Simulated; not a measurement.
Results of a calculation; reference values are marked as such.
Isoelectronic series with 18 electrons, all held in the configuration [Ar], which need not be the ground one along the series. Level of theory: Dirac Kohn-Sham, PBEsol, spin-unpolarised, spherical densities, finite nucleus; Fermi nuclear charge, rms radius of each element as measured or else 0.836 A^(1/3) + 0.57 fm (a radial shooting solver on a logarithmic mesh with Libxc functionals). Total energies (hartree) and orbital eigenvalues (hartree):

| ion | E (hartree) | 3p3/2 | 3p1/2 | 3s1/2 |
|---|---|---|---|---|
| Ar | -528.48552 | -0.37388 | -0.38036 | -0.88930 |
| Fe8+ | -1250.76006 | -8.06905 | -8.14220 | -9.40081 |
| Se16+ | -2299.31597 | -23.12181 | -23.42719 | -25.46454 |
| Mo24+ | -3684.01560 | -45.41351 | -46.28419 | -49.13508 |
| Sn32+ | -5419.11683 | -74.99067 | -77.00251 | -80.71396 |
| Ce40+ | -7523.8380 | -111.9448 | -116.0122 | -120.6459 |
| Dy48+ | -10023.6140 | -156.3987 | -163.9024 | -169.5362 |
| W56+ | -12952.3075 | -208.5043 | -221.4671 | -228.1991 |
| Pb64+ | -16355.1463 | -268.4421 | -289.7835 | -297.7296 |
| Th72+ | -20293.3200 | -336.4219 | -370.3392 | -379.6140 |

Run times: 10 timed runs behind this took 0.08 to 0.09 s of wall time each (median 0.09 s), on one thread (processor not recorded).
